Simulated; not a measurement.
Values are calculated unless marked as measured or tabulated.
Kinetic energies: the exact non-interacting value of the Kohn-Sham orbitals and orbital-free approximations, as 100 (|E| - |E exact|)/|E exact|, negative where the magnitude is too small. Species: Cn [Rn] 5f14 6d10 7s2; Og [Rn] 5f14 6d10 7s2 7p6; Pm33+ [Ar] 3d10. Level of theory: non-relativistic Kohn-Sham, PBE, spin-polarised, spherical densities, point nucleus (a radial shooting solver on a logarithmic mesh with Libxc functionals). Every spin shell is full or empty, so the densities are truly spherical. Functionals are evaluated on that one density, not self-consistently.

| functional | Cn | Og | Pm33+ |
|---|---|---|---|
| exact (hartree) | 40936.4 | 46322.7 | 9054.26 |
| Thomas-Fermi | -4.13 | -4.08 | -5.08 |
| von Weizsacker | -68.40 | -68.94 | -58.08 |
| TF + vW | +27.46 | +26.98 | +36.84 |
| TF + vW/9 | -0.62 | -0.63 | -0.42 |
| LC94 | +0.04 | +0.03 | +0.29 |
| APBEK | +0.05 | +0.04 | +0.33 |
| Perdew 92 | -0.61 | -0.62 | -0.42 |
| Thakkar | -0.86 | -0.89 | -0.36 |
| Pearson | -0.74 | -0.74 | -0.77 |

Timing: 3 timed runs behind this took 0.16 to 0.41 s of wall time each, on one thread (processor not recorded).
